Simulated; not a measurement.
Values are calculated unless marked as measured or tabulated.
I3+, configuration [Kr] 4d10 5s2 6s2 (not the ground configuration). Level of theory: scalar-relativistic Kohn-Sham, exchange-only r2SCAN, spin-polarised, spherical densities, finite nucleus; meta-GGA in the generalised Kohn-Sham scheme; Fermi nuclear charge, rms radius 4.75 fm (a radial shooting solver on a logarithmic mesh with Libxc functionals).

Normalised radial functions P(r) = r R(r), r in bohr:

```
   r/bohr * 4d, o 5s, + 6s (the largest magnitude, 1.15, reaches the edge; | marks zero, & curves that meet)
 0.001486                             &o
 0.001998                             *&
 0.002708                             *&
 0.003641                             *+o
 0.004895                             *+o
 0.006634                             *+ o
  0.00892                             *+ o
  0.01199                             * +o
  0.01625                             *+ o
  0.02185                             *+o
  0.02938                             +&
  0.03982                            &| *
  0.05353                          o+ |  *
  0.07197                        o  + |    *
  0.09754                         o + |        *
   0.1311                             &           *
   0.1763                             | +  o         *
   0.2389                             |   +  o    *
   0.3213                             |+ o*
   0.4319                    *  o  +  |
   0.5854       *          o     +    |
    0.787  *                     o  + |
    1.058       *                     |    +   o
    1.434                *            |        +          o
    1.928                        *    |  +               o
    2.592                     +      *|          o
    3.513              +              *   o
    4.723                  +          *o
     6.35                         +   &
    8.606                            +&
    11.57                             &
```

4d: eigenvalue -91.987 eV, 1 radial node at r = 0.354 bohr, <r> = 0.910 bohr, 90 % of the charge inside 1.38 bohr. 5s: eigenvalue -51.978 eV, 4 radial nodes at r = 0.0338, 0.134, 0.357, 0.877 bohr, <r> = 1.78 bohr, 90 % of the charge inside 2.54 bohr. 6s: eigenvalue -20.423 eV, 5 radial nodes at r = 0.0338, 0.134, 0.355, 0.849, 2.09 bohr, <r> = 3.75 bohr, 90 % of the charge inside 5.22 bohr.

The calculation behind this took 0.22 s (wall time) on one thread of Arm Neoverse V2. The host was shared with other jobs.
